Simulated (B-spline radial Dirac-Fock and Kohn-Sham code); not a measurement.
## EELS cross sections of the Bk O3 (5p3/2) edge

System: neutral berkelium, [Rn] 5f9 7s2. Method: the first Born approximation with generalised oscillator strengths from a Dirac-Hartree-Slater potential (longitudinal and transverse terms; continuum final states only, so no white lines or fine structure). Computed with a B-spline atomic structure program. The edge is taken at 237.0 eV (tabulated value).

Partial cross sections σ(β, Δ) in barn, integrated over a window Δ above the edge and up to the collection semi-angle β, for parallel illumination:

```csv
E₀ (kV),β (mrad),Δ = 25 eV,Δ = 50 eV,Δ = 100 eV,Δ = 200 eV,Δ = 300 eV
60,5,695,1190,1840,2500,2800
60,10,1220,2120,3310,4610,5270
60,20,1980,3440,5390,7500,8620
80,5,695,1200,1870,2570,2910
100,5,686,1190,1860,2580,2950
120,5,675,1170,1840,2580,2950
120,20,1620,2850,4510,6280,7210
120,100,?,?,?,?,?
200,10,953,1670,2630,3720,4320
200,20,1460,2590,4170,5850,6690
200,50,1880,3460,5990,9250,10900
200,100,1890,3500,6080,9500,11300
300,20,1360,2460,4040,5790,6610
300,100,1560,2880,5000,7810,9280
```

Q: Give the row for 120 kV and 100 mrad.

A: 2560 b for 25 eV, 4740 b for 50 eV, 8260 b for 100 eV, 12900 b for 200 eV, 15300 b for 300 eV.
